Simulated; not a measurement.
CH$_{5}$AlO$_{2}$Si. Total charge 0; spin multiplicity 1. The bonds changed during the relaxation, so this is another structure than the one it started from.

```xyz
10

O    -1.056   -0.218   -1.004
C    -0.901   -0.098    0.552
Si    0.156    1.457    0.788
Al    0.762   -0.430   -0.417
O     1.568   -1.728   -1.143
H    -1.470   -1.074   -1.173
H    -1.846   -0.364    1.013
H    -0.344    2.841    0.512
H     0.627    1.378    2.197
H     2.504   -1.765   -1.327
```

Problem. List the harmonic frequencies (cm⁻¹, unscaled) at PBE0-D4/def2-TZVP. (Estimate.)

Solution. Computed: 103, 163, 179, 243, 351, 399, 431, 467, 578, 610, 644, 701, 736, 766, 800, 904, 951, 1068, 1209, 2153, 2218, 3174, 3807, 3981.

Problem. Is this a minimum?

Solution. Yes, all 24 modes are real.

Problem. Give the ideal-gas thermochemistry at 298.15 K and 1 bar (rigid rotor, harmonic oscillator; point group C1, symmetry number 1).

Solution. Zero-point energy 159.3 kJ/mol; H(298) − E = 181.4 kJ/mol; entropy 348.3 J/(mol·K), of which translation 166.8, rotation 112.7, vibration 68.7; G(298) − E = 77.5 kJ/mol.

Wall times of runs on this molecule (10 atoms): PBE0-D4/def2-TZVP relaxation, 52 s; PBE0-D4/def2-TZVP vibrational analysis, 2.4 min. They ran on 4 threads of Arm Neoverse V1 (where recorded). Some hosts were shared, so the times are rough. The program was a development build.
